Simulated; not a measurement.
The numbers below are computed, except where a source is named.
All-electron atom: neutral francium in [Hg] 6p4 7s1 7p2 (not the ground configuration).

Level of theory: Dirac Kohn-Sham, exchange-only B88, spin-unpolarised, spherical densities, finite nucleus; open shells fill j = l - 1/2 first; Fermi nuclear charge, rms radius 5.6951 fm (a radial shooting solver on a logarithmic mesh with Libxc functionals).

Energy parts (hartree):
total: -24313.9297
kinetic: 28951.5891
electron-nucleus: -62025.4043
Hartree: 9188.7745
exchange: -428.8889

Orbitals (lengths in bohr, moments of r in powers of bohr; r(max) is where P^2 peaks):
| orbital | occ. | eigenvalue (hartree) | r(max) |
|---|---|---|---|
| 1s1/2 | 2 | -3716.019 | 0.008954 |
| 2s1/2 | 2 | -679.4389 | 0.05277 |
| 2p1/2 | 2 | -654.4285 | 0.03815 |
| 2p3/2 | 4 | -547.5055 | 0.04646 |
| 3s1/2 | 2 | -167.7897 | 0.1486 |
| 3p1/2 | 2 | -156.3365 | 0.1380 |
| 3p3/2 | 4 | -132.0763 | 0.1546 |
| 3d3/2 | 4 | -113.3905 | 0.1194 |
| 3d5/2 | 6 | -108.3340 | 0.1239 |
| 4s1/2 | 2 | -40.80303 | 0.3322 |
| 4p1/2 | 2 | -35.71674 | 0.3287 |
| 4p3/2 | 4 | -29.57857 | 0.3617 |
| 4d3/2 | 4 | -21.32526 | 0.3508 |
| 4d5/2 | 6 | -20.18311 | 0.3606 |
| 4f5/2 | 6 | -9.39253 | 0.3121 |
| 4f7/2 | 8 | -9.11245 | 0.3164 |
| 5s1/2 | 2 | -8.40871 | 0.7050 |
| 5p1/2 | 2 | -6.53748 | 0.7310 |
| 5p3/2 | 4 | -5.22014 | 0.8043 |
| 5d3/2 | 4 | -2.51369 | 0.8932 |
| 5d5/2 | 6 | -2.33050 | 0.9193 |
| 6s1/2 | 2 | -1.30567 | 1.568 |
| 6p1/2 | 2 | -0.81688 | 1.743 |
| 6p3/2 | 2 | -0.62528 | 1.946 |
| 7s1/2 | 1 | -0.15888 | 3.939 |
| 7p1/2 | 2 | -0.07124 | 4.859 |
| 7p3/2 | 0 | -0.05188 | 5.456 |

The highest occupied level is 7p1/2 at -1.939 eV. The electron density at the nucleus is 4.088e+06 e/bohr^3. The density falls to 0.001 e/bohr^3 at r = 6.14 bohr.

Cost: the run behind this took 0.18 s (wall time) on one thread (processor not recorded).
